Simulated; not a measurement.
The numbers below are computed, except where a source is named.
Be IV, configuration 2s1 (not the ground configuration).

Code: a radial shooting solver on a logarithmic mesh with Libxc functionals. Model: scalar-relativistic Kohn-Sham, exchange-only B88, spin-polarised, spherical densities, point nucleus; open shells are filled with parallel spins first.

Energy parts (eV):
| part | energy |
|---|---|
| total | -55.435 |
| kinetic | 55.451 |
| electron-nucleus | -109.886 |
| Hartree | 8.342 |
| exchange | -9.341 |

Orbitals (lengths in bohr, moments of r in powers of bohr; r(90%) holds 90 % of the orbital's charge):
orbital  occ.  eigenvalue (eV)  <1/r>    <r>  r(90%)
2s up       1         -49.4575  1.010  1.472    2.23

The highest occupied level is 2s up at -49.458 eV. Summed over all electrons, <r^2> = 2.523 bohr^2, which gives a Langevin (diamagnetic) susceptibility term of -2 x 10^-6 cm^3/mol.

The calculation behind this took 0.04 s (wall time) on one thread of Arm Neoverse N1. The host was shared, so the time is rough.
